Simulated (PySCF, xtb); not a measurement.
B(Me)2(vinyl) (C4H9B), SMILES C=CB(C)C. One conformer was computed; it need not be the lowest.

Harmonic wavenumbers (cm⁻¹) from GFN2-xTB (xtb 6.7.1) at its own minimum, in rising order: 45, 62, 87, 207, 279, 291, 424, 544, 665, 719, 862, 865, 870, 931, 1007, 1041, 1148, 1197, 1307, 1381, 1386, 1419, 1484, 1486, 1497, 1502, 1651, 2992, 2994, 3006, 3024, 3029, 3038, 3039, 3071, 3099.

Task: What does B3LYP-D3(BJ)/def2-SVP (PySCF) give at its own minimum? (An estimate is asked for; the answer gives what the named calculation found.)

Result: 50, 68, 112, 244, 315, 345, 451, 556, 660, 698, 829, 854, 927, 1007, 1011, 1057, 1144, 1199, 1303, 1313, 1328, 1422, 1429, 1435, 1444, 1449, 1674, 2996, 3007, 3066, 3068, 3102, 3113, 3116, 3121, 3207. Paired by order, the mean absolute difference is 36 cm⁻¹ and the zero-point energies are 73.8 and 74.5 kcal/mol.
